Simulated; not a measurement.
Values are calculated unless marked as measured or tabulated.
Species: No+. Configuration: [Rn] 5f13.5 7s1 7p0.5 (fractional occupations, a model configuration). Level of theory: scalar-relativistic Kohn-Sham, r2SCAN, spin-polarised, spherical densities, finite nucleus; open shells are filled with parallel spins first (spin-orbit coupling, left out, can overturn this in heavy ions); meta-GGA in the generalised Kohn-Sham scheme; Fermi nuclear charge, rms radius 5.9 fm (estimated from 0.836 A^(1/3) + 0.57 fm) (a radial shooting solver on a logarithmic mesh with Libxc functionals).

Unscreened Slater integrals over Kohn-Sham orbitals (eV). They are taken over the spin-up orbitals.

integral,value
"F0(7p,7p)",5.5004
"F2(7p,7p)",3.0396
"F0(7p,7s)",6.1539
"G1(7p,7s)",3.4576
"F0(7p,5f)",7.1123
"F2(7p,5f)",1.0144
"G2(7p,5f)",0.26643
"G4(7p,5f)",0.23434
"F0(7p,6p)",6.9265
"F2(7p,6p)",1.5403
"G0(7p,6p)",0.27950
"G2(7p,6p)",0.37838
"F0(7s,7s)",7.3116
"F0(7s,5f)",9.2894
"G3(7s,5f)",0.44752
"F0(7s,6p)",8.9689
"G1(7s,6p)",0.92840
"F0(5f,5f)",24.207
"F2(5f,5f)",11.915
"F4(5f,5f)",7.7660
"F6(5f,5f)",5.7002
"F0(5f,6p)",18.326
"F2(5f,6p)",7.7456
"G2(5f,6p)",4.8095
"G4(5f,6p)",3.5644
"F0(6p,6p)",15.949
"F2(6p,6p)",8.6809

Derived for the open shells (J is the average intra-shell exchange parameter used in DFT+U). 5f: F4/F2 = 0.652, F6/F2 = 0.478, J = (286 F2 + 195 F4 + 250 F6)/6435 = 0.9864 eV. 7p: J = F2/5 = 0.6079 eV.

The run behind this needed 0.46 s on one thread (processor not recorded).
